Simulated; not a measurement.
Cartesian coordinates in Å:
```
C 1.839 0.735 -0.491
C 1.111 -0.589 -0.329
C -0.089 -0.513 0.621
B -1.314 0.321 0.093
N -2.621 -0.120 0.277
H 2.225 1.086 0.471
H 2.685 0.644 -1.175
H 1.176 1.512 -0.880
H 1.819 -1.340 0.038
H 0.781 -0.946 -1.311
H 0.247 -0.048 1.561
H -0.408 -1.526 0.896
H -1.175 1.369 -0.479
H -2.850 -0.984 0.740
H -3.426 0.398 -0.031
```

The species carries charge 0 and has multiplicity 1.

List the PBE0/def2-TZVPP orbital energies in eV. (Best estimate.)

The program gave: Occupied: -391.18, -277.81, -277.48, -277.24, -183.76, -24.20, -21.65, -18.83, -16.22, -14.39, -14.05, -12.53, -12.08, -11.01, -10.28, -9.80, -9.25, -9.09, -8.28, -8.05. Lowest empty: 0.59, 1.08, 1.70, 1.88, 2.56, 2.78, 3.03, 3.71.
